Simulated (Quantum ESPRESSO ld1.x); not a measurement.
Values are calculated unless marked as measured or tabulated.
Po XXXI, 54 electrons, occupied as [Kr] 4d10 4f8.

Level of theory: Dirac Kohn-Sham, BLYP, spin-unpolarised, spherical densities, point nucleus; open shells are shared between the two j in proportion to 2j + 1 (ld1.x of Quantum ESPRESSO 7.5).

Energy parts (eV):
part                    energy
total                  -593407
kinetic                 699344
electron-nucleus      -1453193
Hartree                 170477
exchange-correlation    -10036

Orbitals (lengths in bohr, moments of r in powers of bohr; <r^-3> diverges for s and p1/2):
| orbital | occ. | eigenvalue (eV) | <r> | <r^-3> | small-component weight |
|---|---|---|---|---|---|
| 1s1/2 | 2 | -94128.0 | 0.01553 | - | 1.03e-01 |
| 2s1/2 | 2 | -17790.3 | 0.06463 | - | 2.40e-02 |
| 2p1/2 | 2 | -17138.1 | 0.05290 | - | 2.41e-02 |
| 2p3/2 | 4 | -14679.5 | 0.06207 | 25490 | 2.10e-02 |
| 3s1/2 | 2 | -5061.85 | 0.1677 | - | 8.13e-03 |
| 3p1/2 | 2 | -4768.34 | 0.1583 | - | 8.08e-03 |
| 3p3/2 | 4 | -4213.04 | 0.1748 | 6118 | 7.20e-03 |
| 3d3/2 | 4 | -3736.17 | 0.1516 | 1076 | 7.07e-03 |
| 3d5/2 | 6 | -3618.82 | 0.1565 | 869.3 | 6.84e-03 |
| 4s1/2 | 2 | -1873.75 | 0.3594 | - | 3.02e-03 |
| 4p1/2 | 2 | -1744.85 | 0.3581 | - | 2.94e-03 |
| 4p3/2 | 4 | -1594.93 | 0.3881 | 1680 | 2.62e-03 |
| 4d3/2 | 4 | -1386.33 | 0.3833 | 279.4 | 2.45e-03 |
| 4d5/2 | 6 | -1356.84 | 0.3920 | 222.0 | 2.38e-03 |
| 4f5/2 | 3.42857 | -1090.14 | 0.3733 | 54.94 | 2.09e-03 |
| 4f7/2 | 4.57143 | -1082.34 | 0.3772 | 52.27 | 2.06e-03 |
| 5s1/2 | 0 | -938.753 | 0.6777 | - | 1.27e-03 |
| 5p1/2 | 0 | -883.158 | 0.6914 | - | 1.22e-03 |
| 5p3/2 | 0 | -832.810 | 0.7350 | 577.4 | 1.13e-03 |

The highest occupied level is 4f7/2 at -1082.3 eV. For comparison, the ionisation energy in NIST's Atomic Spectra Database is 1120 eV (theoretical). In exact Kohn-Sham theory the highest level is minus the ionisation energy; the functional's error, spin-orbit coupling or QED terms that a run lacks, the filling of open shells and the uncertainty of a tabulated value can all part the two. Summed over all electrons, <r^2> = 4.875 bohr^2, which gives a Langevin (diamagnetic) susceptibility term of -3.86 x 10^-6 cm^3/mol. The density falls to 0.001 e/bohr^3 at r = 1.18 bohr.

Beside tabulated values, note that spin-unpolarised runs miss the spin-polarisation part of the exchange energy of open shells.

Time and hardware: the run behind this took 2 s of wall time on one thread (processor not recorded).
